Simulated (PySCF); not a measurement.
Two-component Hartree-Fock for Ds⁷³⁺ (darmstadtium, charge +73)

Start: [Kr] 4d1; 4d5/2 filled at m_j = +5/2. Calculated with PySCF 2.14 in an even-tempered Gaussian basis (15 s from 16 bohr⁻², ratio 2.8; 14 p from 20 bohr⁻², ratio 2.8; 9 d from 20 bohr⁻², ratio 2.8; 3 f from 72 bohr⁻², ratio 3): generalised Hartree-Fock with the X2C-1e Hamiltonian and a Gaussian nucleus; one run each with spin-orbit coupling (SO) screened by Boettger's factors, then bare. This is a chosen level, not necessarily the ground level.

| spinor shell | electrons | ε, screened SO (eV) | ε, bare SO (eV) | weight of nominal j (bare SO) | rms radius, bare SO (bohr) |
| --- | --- | --- | --- | --- | --- |
| 1s1/2 | 2 | -187753.8 | -187740.3 | 1.000 | 0.0112 |
| 2s1/2 | 2 | -41935.9 | -41931.5 | 1.000 | 0.0459 |
| 2p1/2 | 2 | -40877.4 | -41099.2 | 1.000 | 0.0373 |
| 2p3/2 | 4 | -31113.6 | -31075.5 | 1.000 | 0.0498 |
| 3s1/2 | 2 | -14663.7 | -14662.2 | 1.000 | 0.118 |
| 3p1/2 | 2 | -14187.1 | -14240.1 | 1.000 | 0.110 |
| 3p3/2 | 4 | -11732.6 | -11722.6 | 1.000 | 0.133 |
| 3d3/2 | 4 | -11040.9 | -11069.0 | 1.000 | 0.113 |
| 3d5/2 | 6 | -10605.2 | -10588.5 | 1.000 | 0.119 |
| 4s1/2 | 2 | -6928.6 | -6928.2 | 1.000 | 0.247 |
| 4p1/2 | 2 | -6716.2 | -6734.0 | 1.000 | 0.237 |
| 4p3/2 | 4 | -5887.5 | -5884.0 | 1.000 | 0.269 |
| 4d5/2 | 1 | -5440.5 | -5434.5 | 1.000 | 0.264 |

```
   quantity   screened SO       bare SO
E (hartree)  -40039.46894  -40054.96821
        M_J           5/2           5/2
       ⟨J²⟩         8.750         8.750
       ⟨L²⟩         6.530         6.556
       ⟨S²⟩         1.280         1.307
```

Each row is a mean over spinors that exchange with the open shell spreads, by up to 24.091 eV (4p3/2).

Breit and QED terms are absent; they matter most for the inner s and p1/2 levels.

Densities and radii are taken from the X2C orbitals without a picture-change correction, which distorts them close to the nucleus.

Two timed runs behind this took 6.9 s of wall time each, on one thread of Arm Neoverse V2. The hosts were shared with other jobs, which can slow a run. Work shared with other runs, such as the integrals, isn't counted.
